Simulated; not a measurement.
Consider the formal loss of a carbene: `[CH3][In]([OH])[OH]` → `[CH2]` (triplet) + `[OH][InH][OH]`.

Calculated with an electronic-structure code (gas phase, PBE0-D4/def2-TZVP geometries, no zero-point term in ΔE). CBS: MP2 limit from def2 TZ/QZ plus the TZ coupled-cluster correction, frozen cores. This one scheme is used for every species. Triplets are unrestricted, without spin–orbit coupling. Elements past krypton have def2 core potentials. For In outer-core shells are correlated without core-valence functions, which leaves a few kJ/mol of doubt a bond. One conformer a species, not always the lowest.

`[CH3][In]([OH])[OH]`:

Z-matrix (Å, degrees):
```
C
In 1 2.127
H 1 1.090 2 109.8
H 1 1.090 2 109.5 3 119.6
H 1 1.089 2 109.4 3 -120.5
O 2 1.981 1 124.7 3 127.7
O 2 1.993 1 129.1 3 -52.4
H 6 0.961 2 111.0 1 179.9
H 7 0.959 2 114.4 1 0.1
```

`[CH2]` (triplet):

```xyz
3

C     0.181   -0.165    0.126
H     0.606    0.791   -0.137
H    -0.787   -0.626    0.010
```

`[OH][InH][OH]`:

Cartesian coordinates in Å:
```
O 1.445 0.420 -0.304
In -0.521 0.142 -0.286
O -0.908 -1.046 1.240
H 1.761 0.989 -1.009
H -1.676 0.778 -1.347
H -0.101 -1.282 1.706
```

| species | HF/def2-QZVPP energy (Eh) |
| --- | --- |
| `[CH3][In]([OH])[OH]` | -379.83930 |
| `[CH2]` (triplet) | -38.94055 |
| `[OH][InH][OH]` | -340.78070 |

(1) Work out ΔE.

Largest T1 diagnostic among the species: 0.017.

Results:

(1) ΔE = (-38.94055) + (-340.78070) − (-379.83930) = 0.11805 Eh = +74.1 kcal/mol. CCSD(T)/CBS gives +111.9 kcal/mol.

From r2SCAN to r2SCAN0 (25 % exact exchange), in def2-TZVPP and without D4, ΔE moves by −1.3 kcal/mol. At CCSD(T), def2-SVP lies −7.1 kcal/mol from the extrapolated value and def2-TZVPP −3.1 kcal/mol.

Wall times of runs on species here (3 to 9 atoms): PBE0-D4/def2-TZVPP single point (3 runs), 0.5 to 2.8 s each on 2 to 4 threads; CCSD(T)/def2-QZVPP single point (2 runs), 5.5 to 6.5 s each on 2 threads, plus one NVIDIA H100 GPU for one of the runs; PBE0-D4/def2-TZVP relaxation (3 runs), 2.4 to 68 s each on 2 to 4 threads; PBE0-D4/def2-TZVP vibrational analysis (3 runs), 1.9 s to 1.9 min each on 2 to 4 threads. The processor was AMD EPYC 7R13 (where recorded). Some hosts and some GPUs were shared, so the times are rough. The program was a development build.
